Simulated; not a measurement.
Species: the beryllium ion Be3+. Configuration: 2p1 (not the ground configuration).

Method: Dirac Kohn-Sham, LDA (Slater exchange, Perdew-Wang correlation), spin-unpolarised, spherical densities, finite nucleus; open shells fill j = l - 1/2 first; Fermi nuclear charge, rms radius 2.519 fm; computed with a radial shooting solver on a logarithmic mesh with Libxc functionals.

Energy parts (eV):
| part | energy |
|---|---|
| total | -52.527 |
| kinetic | 51.885 |
| electron-nucleus | -106.290 |
| Hartree | 9.634 |
| exchange-correlation | -7.757 |

Orbitals (lengths in bohr, moments of r in powers of bohr):
[
 {"orbital": "2p1/2", "occ.": "1", "eigenvalue (eV)": "-45.2558", "<r^2>": "1.980", "<1/r>": "0.9765", "small-component weight": "5.07e-05"},
 {"orbital": "2p3/2", "occ.": "0", "eigenvalue (eV)": "-45.2451", "<r^2>": "1.981", "<1/r>": "0.9761", "small-component weight": "5.07e-05"}
]

The highest occupied level is 2p1/2 at -45.256 eV. The density falls to 0.001 e/bohr^3 at r = 2.53 bohr. The electron density at the nucleus is 0.000375 e/bohr^3. Summed over all electrons, <r^2> = 1.980 bohr^2, which gives a Langevin (diamagnetic) susceptibility term of -1.57 x 10^-6 cm^3/mol.

The calculation behind this took 0.03 s of wall time on one thread (processor not recorded).
